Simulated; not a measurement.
C₂H₁₀N₂Si, SMILES `CC(N)[SiH2]N`, relaxed with RKS PBE0-D4/def2-TZVP from a PBE-D4/def2-SVP geometry. The force threshold is 0.005 eV/Å; the program also tests the step.

The species carries charge 0 and has multiplicity 1.

Start:

```xyz
15

C     0.273   -0.272   -1.901
C    -0.025    0.448   -0.586
N    -1.465    0.380   -0.284
Si    0.832   -0.399    0.899
N    -0.040    0.074    2.351
H    -0.076   -1.325   -1.864
H    -0.244    0.221   -2.754
H     1.358   -0.272   -2.132
H     0.370    1.495   -0.663
H    -2.010    0.786   -1.059
H    -1.660    0.967    0.539
H     2.247    0.089    1.080
H     0.869   -1.889    0.631
H     0.496    0.108    3.223
H    -0.927   -0.410    2.521
```

```json
{"step": "1", "energy (eV)": "-13088.4076", "largest force (eV/Å)": "0.671", "largest move (Å)": "0.000"}
{"step": "2", "energy (eV)": "-13088.4661", "largest force (eV/Å)": "0.271", "largest move (Å)": "0.029"}
{"step": "3", "energy (eV)": "-13088.4754", "largest force (eV/Å)": "0.086", "largest move (Å)": "0.023"}
{"step": "4 (rejected)", "energy (eV)": "-13088.4738", "largest force (eV/Å)": "0.348", "largest move (Å)": "0.069"}
{"step": "5", "energy (eV)": "-13088.4779", "largest force (eV/Å)": "0.032", "largest move (Å)": "0.034"}
{"step": "6", "energy (eV)": "-13088.4789", "largest force (eV/Å)": "0.030", "largest move (Å)": "0.045"}
{"step": "7", "energy (eV)": "-13088.4790", "largest force (eV/Å)": "0.134", "largest move (Å)": "0.070"}
{"step": "8", "energy (eV)": "-13088.4795", "largest force (eV/Å)": "0.034", "largest move (Å)": "0.016"}
{"step": "9", "energy (eV)": "-13088.4796", "largest force (eV/Å)": "0.010", "largest move (Å)": "0.009"}
{"step": "10", "energy (eV)": "-13088.4796", "largest force (eV/Å)": "0.007", "largest move (Å)": "0.020"}
{"step": "11", "energy (eV)": "-13088.4796", "largest force (eV/Å)": "0.003", "largest move (Å)": "0.009"}
```

End:

```xyz
15

C     0.301   -0.242   -1.884
C    -0.037    0.444   -0.572
N    -1.478    0.366   -0.325
Si    0.784   -0.424    0.889
N     0.004    0.038    2.358
H    -0.030   -1.283   -1.874
H    -0.190    0.257   -2.727
H     1.377   -0.224   -2.078
H     0.333    1.483   -0.620
H    -1.998    0.748   -1.107
H    -1.720    0.910    0.495
H     2.211   -0.013    1.017
H     0.720   -1.893    0.630
H     0.567    0.262    3.161
H    -0.844   -0.429    2.636
```

Run time 36 s (4 threads of an Arm Neoverse V2 on a shared host); peak host memory 0.63 GiB.
